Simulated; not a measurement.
Lr20+, configuration [Hg] 5f3. Method: Dirac Kohn-Sham, LB94 model potential, spin-unpolarised, spherical densities, finite nucleus; open shells fill j = l - 1/2 first; Fermi nuclear charge, rms radius 5.95 fm (estimated from 0.836 A^(1/3) + 0.57 fm); computed with a radial shooting solver on a logarithmic mesh with Libxc functionals.

Spin-orbit splittings of the eigenvalues, e(l+1/2) - e(l-1/2), with zeta = 2 splitting/(2l+1) and mean radii in bohr:

shell  occ.  splitting (eV)  zeta (eV)  <r> j=l-1/2  <r> j=l+1/2
2p        6            6878       4586      0.03723      0.04910
3p        6            1630       1087       0.1147       0.1358
3d       10           305.6      122.2       0.1163       0.1223
4p        6           448.2      298.8       0.2614       0.3009
4d       10           78.39      31.36       0.2935       0.3045
4f       14           22.40      6.401       0.2850       0.2901
5p        6               ?          ?       0.5377       0.6124
5d       10           20.05      8.018       0.6478       0.6689
5f        3           4.584      1.310       0.7451       0.7549

Estimate the 5p splitting.

Answer. 127.2 eV (zeta = 84.81 eV).

The calculation behind this took 0.22 s (wall time) on one thread (processor not recorded).
